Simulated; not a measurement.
The mean radii <r> (bohr) of the occupied orbitals of an atom or ion are listed with their occupations. All-electron calculation, scalar-relativistic Kohn-Sham, LDA (Slater exchange, VWN5 correlation), spin-unpolarised, spherical densities, point nucleus. Program: a radial shooting solver on a logarithmic mesh with Libxc functionals.

| orbital | occ. | <r> |
|---|---|---|
| 1s | 2 | 0.01082 |
| 2s | 2 | 0.04542 |
| 2p | 6 | 0.04467 |
| 3s | 2 | 0.1181 |
| 3p | 6 | 0.1263 |
| 3d | 10 | 0.1160 |
| 4s | 2 | 0.2525 |
| 4p | 6 | 0.2798 |
| 4d | 10 | 0.2888 |
| 4f | 14 | 0.2763 |
| 5s | 2 | 0.5043 |
| 5p | 6 | 0.5793 |
| 5d | 10 | 0.6617 |
| 6s | 2 | 1.076 |
| 6p | 6 | 1.365 |
| 5f | 14 | 0.8623 |
| 7s | 2 | 2.771 |
| 6d | 3 | 2.153 |

Name the element and its charge.

Answer. Z = 106, seaborgium, charge +1: Sg+ in [Rn] 5f14 6d3 7s2. The 1s radius gives Z: for a bare nucleus <r> = (2 gamma + 1)/(2Z) with gamma = sqrt(1 - (Z/c)^2), 0.0107 bohr for Z = 106, and screening makes it slightly larger (0.01082 here). The occupations add up to 105, and the charge is Z minus that.

Run time: the run behind this took 0.29 s on one thread (processor not recorded).
